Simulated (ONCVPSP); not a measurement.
**How hard is this Ho ONCV potential?**

```
Element                 : Ho
Generator               : ONCVPSP 4.0.1
Type                    : optimised norm-conserving Vanderbilt (ONCV)
Functional              : PBE
Relativity              : scalar-relativistic
Frozen core             : [Kr] 4d10
Valence charge          : 21
Reference configuration : 4f11 5s2 5p6 6s1.75 (charge +0.25)
Partial waves           : 5s+6s: rc 2.30 bohr, ncon 5, nbas 8, qcut 5.9 1/bohr, 2 projectors; 5p: rc 2.20 bohr, ncon 3, nbas 6, qcut 7.3 1/bohr, 2 projectors, debl 2 Ha; d scattering state at 0.2 Ha: rc 1.95 bohr, ncon 5, nbas 9, qcut 4.3 1/bohr, 1 projector; 4f: rc 0.75 bohr, ncon 5, nbas 10, qcut 22.9 1/bohr, local
Local potential         : the f channel
Core correction         : polynomial model core, fcfact 0.15
```

In the d channel the program set the typed energies aside and used 0.050 Ha.

**Question.** For each optimised wave give the share of its norm inside rc, the residual kinetic energy above qcut (Ha) and the cutoffs (Ha) for errors of 10, 1, 0.1 and 0.01 mHa per electron.

**Answer.**

```tsv
wave	norm inside rc	residual KE	10 mHa	1 mHa	0.1 mHa	0.01 mHa
5s	0.977	6.8e-06	9.0	12.5	14.8	17.3
6s	0.085	5.1e-06	4.8	10.9	14.1	16.8
5p	0.891	3.4e-08	5.7	11.1	16.3	19.5
p projector 2	0.113	2.7e-08	5.5	12.1	17.4	20.9
d projector 1	0.066	1.8e-04	4.7	7.4	9.8	19.4
4f	0.536	1.3e-04	197.5	227.5	475.8	not reached
```

The occupied waves need 228 Ha and 476 Ha for 1 and 0.1 mHa. Note: ghosts flagged at negative energy: s at -1328.3 eV, s at -117.9 eV, p at -790.0 eV, d at -393.4 eV; no localised positive-energy state flagged. A true bound ghost makes a file unfit for plane-wave use. Tests left out (the all-electron energies of this program are off by 10 to 40 meV for near-neutral 4f atoms).

Time and hardware: the ONCVPSP run behind this needed 6.3 s of wall time on one thread (processor not recorded).
